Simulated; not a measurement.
An input meant for SiH2MeEt (C₃H₁₀Si) (charge 0, singlet; atoms displaced at random, 0.08 Å in each coordinate).

```yaml
crystal:
  periodic: [false, false, false]
  atoms:
    - {symbol: Si, position_ang: [0.974187, 1.046046, 0.638890]}
    - {symbol: H, position_ang: [1.175909, 1.453383, 3.578949]}
    - {symbol: H, position_ang: [3.529315, 1.469815, -0.357866]}
    - {symbol: C, position_ang: [-0.658624, 3.929344, -0.497061]}
    - {symbol: H, position_ang: [-2.982945, 4.067249, 0.082366]}
    - {symbol: H, position_ang: [-1.074770, 4.485722, -2.570586]}
    - {symbol: H, position_ang: [0.439363, 6.040212, 0.434935]}
    - {symbol: C, position_ang: [-0.864382, -1.675732, -0.679001]}
    - {symbol: C, position_ang: [0.419982, -4.009639, -0.066754]}
    - {symbol: H, position_ang: [-0.777145, -1.508150, -2.546354]}
    - {symbol: H, position_ang: [-2.598682, -1.816268, 0.278594]}
    - {symbol: H, position_ang: [-0.501642, -5.583790, -0.414784]}
    - {symbol: H, position_ang: [2.644437, -4.037569, -0.654005]}
    - {symbol: H, position_ang: [0.682491, -3.984509, 2.689956]}
basis:
  gaussian: {orbitals: "6-31++G**"}
hamiltonian: {xc: {name: HF}}
correlation: {method: rpa}
```

```sh
$ dft run in.yaml --threads 4 --pin off --events-out ev --progress --plain --max-ram 3916MiB
```

It prints (some lines left out):

```
Functional definition: HF
1240 factors; integrals over basis functions are off by at most 1.2e-3 eV
mean field evaluation 1: about -11045.5463 eV, gradient 3.2e1 eV
mean field evaluation 2: about -11045.5987 eV, gradient 3.2e1 eV
mean field evaluation 4: about -11052.4479 eV, gradient 1.2e1 eV
mean field evaluation 8: about -11053.6111 eV, gradient 1.5e0 eV
mean field evaluation 16: about -11053.7959 eV, gradient 8.5e-2 eV
mean field evaluation 32: about -11048.2949 eV, gradient 1.6e1 eV
mean field evaluation 64: about -11049.1516 eV, gradient 5.7e0 eV
mean field evaluation 96: about -11052.9147 eV, gradient 5.8e0 eV
mean field evaluation 128: about -11053.7960 eV, gradient 7.5e-3 eV
mean field -11053.79597375 eV, -406.2195095032 hartree, gradient 1.9e-6 eV, S^2 0.000000; 11 other end points of the search recorded, 0 dependent functions left out; unrestricted orbitals would lower it
mean field evaluation 160: about -11070.9471 eV, gradient 6.6e0 eV
unrestricted determinant -11072.25133477 eV, -406.8977315111 hartree, S^2 7.6476
8 core orbitals not correlated: weight in the atoms' cores, before any rotation towards them, 1.000 or more for the frozen orbitals, at most 0.000 for the correlated occupied ones
reference -11053.79597375 eV, -406.2195095032 hartree; 13, 13 occupied and 119, 119 virtual orbitals, 1240 factors
Total energy: -11076.89486844 eV, -407.0683782260 hartree
```

Task: Something in this input is off. What?

Result: The coordinates are in bohr but typed as ångström. The calculation finished and met its thresholds. The result belongs to that input, not to the species as meant. The restricted singlet (for correlated methods, its reference) is unstable: a solution with broken spin symmetry lies lower.

Cost: the run behind this (14 atoms in its input) took 8.5 s of wall time on 4 threads of AMD EPYC 7B13. The host was shared, so the time is rough. The program was a development build.
